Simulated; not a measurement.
The rubidium ion Rb30+, configuration [He] 2s2 2p3. All-electron calculation, scalar-relativistic Kohn-Sham, LDA (Slater exchange, Perdew-Wang correlation), spin-unpolarised, spherical densities, finite nucleus; Fermi nuclear charge, rms radius 4.2036 fm. Program: a radial shooting solver on a logarithmic mesh with Libxc functionals.

Local quantities along the radius. ELF = 1/(1 + alpha^2) is the electron localisation function; alpha = (tau - tau_W)/tau_unif compares the Pauli kinetic energy density with that of the uniform gas; r v_xc is r times the local exchange-correlation potential (hartree bohr). tau is taken from the large components.

r (bohr)	ELF	alpha	r v_xc
0.001523	1.000	0.009831	-0.05126
0.00189	1.000	0.009879	-0.06271
0.002346	1.000	0.01008	-0.07655
0.002911	1.000	0.01045	-0.09320
0.003613	1.000	0.01106	-0.1131
0.004485	1.000	0.01196	-0.1366
0.00561	1.000	0.01333	-0.1654
0.006963	1.000	0.01529	-0.1975
0.008642	1.000	0.01820	-0.2339
0.01073	0.999	0.02270	-0.2744
0.01331	0.999	0.02994	-0.3179
0.01665	0.998	0.04294	-0.3644
0.02067	0.996	0.06626	-0.4079
0.02565	0.987	0.1131	-0.4464
0.03184	0.955	0.2160	-0.4759
0.03951	0.827	0.4580	-0.4934
0.04904	0.499	1.002	-0.5005
0.06135	0.225	1.853	-0.5094
0.07614	0.203	1.984	-0.5411
0.0945	0.396	1.236	-0.6032
0.1173	0.689	0.6713	-0.6736
0.1456	0.835	0.4446	-0.7186
0.1807	0.868	0.3901	-0.7113
0.226	0.828	0.4551	-0.6365
0.2805	0.669	0.7041	-0.5088
0.3482	0.307	1.503	-0.3551
0.4321	0.043	4.708	-0.2114
0.5363	0.002	23.46	-0.1047
0.6656	0.000	206.1	-0.04123

On this mesh the ELF has minima near r = 0.068 bohr, which separate the shells, and maxima near 0.18 (0.87).

The calculation behind this needed 0.03 s of wall time on one thread (processor not recorded).
